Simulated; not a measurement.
Geometry optimisation, DFT PBE, scalar-relativistic, plane waves, PAW.

The input (input.yaml):

```yaml
crystal:
  lattice:
    - [7.398, 0.0, 0.0]
    - [-3.699, 6.406856, 0.0]
    - [0.0, 0.0, 12.0]
  atoms:
    - { symbol: C, position: [0.0, 0.0, 0.0833333] }
    - { symbol: C, position: [0.2222222, 0.1111111, 0.0833333] }
    - { symbol: C, position: [0.0, 0.3333333, 0.0833333] }
    - { symbol: C, position: [0.2222222, 0.4444444, 0.0833333] }
    - { symbol: C, position: [0.0, 0.6666667, 0.0833333] }
    - { symbol: C, position: [0.2222222, 0.7777778, 0.0833333] }
    - { symbol: C, position: [0.3333333, 0.0, 0.0833333] }
    - { symbol: C, position: [0.5555556, 0.1111111, 0.0833333] }
    - { symbol: C, position: [0.3333333, 0.3333333, 0.0833333] }
    - { symbol: C, position: [0.5555556, 0.4444444, 0.0833333] }
    - { symbol: C, position: [0.3333333, 0.6666667, 0.0833333] }
    - { symbol: C, position: [0.5555556, 0.7777778, 0.0833333] }
    - { symbol: C, position: [0.6666667, 0.0, 0.0833333] }
    - { symbol: C, position: [0.8888889, 0.1111111, 0.0833333] }
    - { symbol: C, position: [0.6666667, 0.3333333, 0.0833333] }
    - { symbol: C, position: [0.8888889, 0.4444444, 0.0833333] }
    - { symbol: C, position: [0.6666667, 0.6666667, 0.0833333] }
    - { symbol: C, position: [0.8888889, 0.7777778, 0.0833333] }
    - { symbol: Si, position: [0.7947845, 0.910559, 0.2025] }
    - { symbol: H, position: [0.8478215, 1.0937717, 0.278] }
    - { symbol: H, position: [0.7417476, 0.7273463, 0.278] }
basis:
  ecutwfc: 420.0
kpoints:
  mp_grid: { grid: [2, 2, 1] }
hamiltonian:
  xc: pbe
  pseudopotentials: { kind: paw, paw: { folder: soft_1 } }
scf:
  occupations: { method: fermi_dirac, width: 0.05 }
  lower_state_search: "off"
relax:
  f_tol: 0.03
  max_steps: 60
  adjacent_minimum: "off"
```

Run as:

```bash
$ dft run input.yaml --threads 1 --pin off --max-ram 3072MiB --backend cpu --events-out ev --progress --plain --runs-dir out
```

Q: Where does it end, and by what steps?

A: The run converged. Limits of this set-up: coarse k mesh, slab without dipole correction. After 9 steps the energy has fallen by 1.991 eV; H20 moved furthest, 0.56 Å.

```
step  energy less start (eV)  largest force component (eV/Å)  accepted
   0                  0.0000                           5.389       yes
   1                 -0.6178                           3.802       yes
   2                 -1.2914                           1.318       yes
   3                 -1.5487                           1.584       yes
   4                 -1.8493                           0.588       yes
   5                 -1.9286                           0.681       yes
   6                 -1.8644                           1.442        no
   7                 -1.9880                           0.121       yes
   8                 -1.9900                           0.068       yes
   9                 -1.9908                           0.016       yes
```

```xyz
21
Lattice="7.3980 0.0000 0.0000 -3.6990 6.4069 0.0000 0.0000 0.0000 12.0000" Properties=species:S:1:pos:R:3
C -0.071 -0.025 1.287
C 1.235 0.729 1.163
C -1.217 2.181 0.806
C 0.002 2.888 1.016
C -2.433 4.287 0.806
C -1.211 4.988 1.017
C 2.457 0.034 1.016
C 3.679 0.736 0.806
C 1.245 2.135 1.017
C 2.463 2.842 0.806
C 0.011 4.294 1.162
C 1.317 5.048 1.286
C 4.935 0.062 0.808
C 6.137 0.757 0.807
C 3.702 2.154 0.730
C 4.942 2.869 0.730
C 2.508 4.266 0.808
C 3.709 4.960 0.807
Si 2.472 5.714 2.835
H 1.854 6.786 3.694
H 3.091 4.643 3.695
```

Whether the end is a true minimum wasn't checked by a vibrational analysis.

The run took 41 s on 1 thread of Intel(R) Xeon(R) 6975P-C (Granite Rapids), with other jobs on the host, peak memory 0.71 GiB.
